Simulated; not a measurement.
Total energies of diborane 1,2-di Me (C₂H₁₀B₂) from the program at PBE-D4/def2-TZVPD, gas phase (1 Eh = 27.2114 eV = 2625.5 kJ/mol). The reference geometry is relaxed at B3LYP-D4/def2-SVP.

```csv
state,geometry,energy (Eh)
charge 0 singlet,reference,-131.76479
charge -1 doublet,reference,-131.74285
free B atom (doublet),–,-24.61015
free C atom (triplet),–,-37.79605
free H atom (doublet),–,-0.49962
```

Task: Work out the vertical electron affinity, to the doublet.

Result: E(charge 0 singlet) − E(charge -1 doublet) = -131.76479 − (-131.74285) = -0.02194 Eh = -0.60 eV; negative, so the extra electron isn't bound.

Task: What is the binding energy per atom against free atoms?

Result: Atoms: 2 × (-24.61015) + 2 × (-37.79605) + 10 × (-0.49962) = -129.80860 Eh. Binding: -129.80860 − (-131.76479) = 1.95619 Eh = 53.23 eV, or 3.80 eV for each of 14 atoms (no zero-point energy, no counterpoise term).

At PBE-D4/def2-TZVPD the highest occupied level of the charge -1 doublet lies above zero (up to 1.88 eV). By energy differences it is unbound by 0.60 eV (vertical, to the charge 0 singlet, at PBE-D4/def2-TZVPD) and held by the finite basis.

Run times: of two timed runs behind this (PBE-D4/def2-TZVPD single point; inputs of 14 atoms), the shorter needed 1.9 s of wall time and the longer 8.5 s, on 4 threads of Arm Neoverse V2. Launch command: `dft run in.yaml --threads 4 --pin off --events-out ev --progress --plain --max-ram 3916MiB`. The hosts were shared, so the times are rough. The program was a development build.
